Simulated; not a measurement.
The cluster B₃N₃, relaxed as a singlet with RKS PBE0-D4/def2-SVP, starting from the GFN2-xTB geometry. Force threshold 0.02 eV/Å.

The restricted singlet is unstable towards broken spin symmetry in Hartree–Fock (as tested in another run); at PBE0-D4/def2-SVP this wasn't settled. Another isomer (singlet) lies 8.59 eV lower at PBE0-D4/def2-TZVP; other spin states weren't run for this one.

Start:

Cartesian coordinates in Å:
```
B 0.044 1.096 -0.078
B -0.153 -0.823 -0.666
B -1.262 0.228 -0.148
N -0.313 0.139 1.028
N 0.992 0.117 -0.654
N 0.693 -0.758 0.517
```

(1) Estimate the energy that the relaxation releases and the steps that it takes.

(2) Does the start keep its bonding?

(3) Predict the relaxed structure.

Results:

(1) 6.9 kcal/mol, in 8 steps; 8 s on 4 threads of Arm Neoverse V1 on a shared host. No frequencies were taken in this run, so the end may be a saddle point.

(2) By distances, no bond broke or formed. The bond that changes most is B1–B2, from 2.02 to 1.92 Å (atoms count from 1).

(3) 
```xyz
6

B     0.062    1.060   -0.129
B    -0.142   -0.774   -0.640
B    -1.364    0.231   -0.086
N    -0.326    0.146    0.967
N     1.066    0.164   -0.652
N     0.703   -0.826    0.540
```
Bond lengths: 5 × B–N 1.44 to 1.53 Å; 3 × B–B 1.65 to 1.92 Å; 2 × N–N 1.48 to 1.59 Å.
